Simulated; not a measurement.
Values are calculated unless marked as measured or tabulated.
Species: Pa II. Configuration: [Rn] 5f2 7s2.

Level of theory: Dirac Kohn-Sham, PBEsol, spin-unpolarised, spherical densities, finite nucleus; open shells fill j = l - 1/2 first; Fermi nuclear charge, rms radius 5.6995 fm (a radial shooting solver on a logarithmic mesh with Libxc functionals).

Energy parts (hartree):
total: -27279.4801
kinetic: 33168.0243
electron-nucleus: -70165.2861
Hartree: 10179.6525
exchange-correlation: -461.8708

Orbitals (lengths in bohr, moments of r in powers of bohr; <r^-3> diverges for s and p1/2):
orbital	occ.	eigenvalue (hartree)	<r^-3>	small-component weight
1s1/2	2	-4137.963	-	1.24e-01
2s1/2	2	-769.8885	-	2.92e-02
2p1/2	2	-742.9060	-	2.93e-02
2p3/2	4	-609.7602	33940	2.49e-02
3s1/2	2	-193.7721	-	1.00e-02
3p1/2	2	-181.3363	-	9.96e-03
3p3/2	4	-150.7534	8377	8.66e-03
3d3/2	4	-130.6843	1489	8.55e-03
3d5/2	6	-124.4393	1153	8.23e-03
4s1/2	2	-49.16276	-	3.61e-03
4p1/2	2	-43.54881	-	3.51e-03
4p3/2	4	-35.61792	2194	3.01e-03
4d3/2	4	-26.57276	364.9	2.80e-03
4d5/2	6	-25.10908	275.1	2.68e-03
4f5/2	6	-13.22931	67.25	2.34e-03
4f7/2	8	-12.85200	63.02	2.29e-03
5s1/2	2	-11.01725	-	1.14e-03
5p1/2	2	-8.85306	-	1.05e-03
5p3/2	4	-7.00418	509.4	8.82e-04
5d3/2	4	-3.82519	69.13	6.92e-04
5d5/2	6	-3.55280	51.38	6.54e-04
5f5/2	2	-0.35709	5.003	2.66e-04
5f7/2	0	-0.33077	4.536	2.53e-04
6s1/2	2	-1.93238	-	2.76e-04
6p1/2	2	-1.31148	-	2.20e-04
6p3/2	4	-1.00760	80.75	1.71e-04
7s1/2	2	-0.35864	-	4.55e-05

The highest occupied level is 5f5/2 at -9.717 eV. For comparison, the ionisation energy in NIST's Atomic Spectra Database is 11.9 eV (semi-empirical). In exact Kohn-Sham theory the highest level is minus the ionisation energy, but local and semilocal functionals leave it too shallow, through self-interaction and a potential that decays too fast; potentials with the right tail come closer. The electron density at the nucleus is 5.715e+06 e/bohr^3. The density falls to 0.001 e/bohr^3 at r = 5.03 bohr.

Beside tabulated values, note that spin-unpolarised runs miss the spin-polarisation part of the exchange energy of open shells.

Time and hardware: the run behind this needed 0.22 s on one thread (processor not recorded).
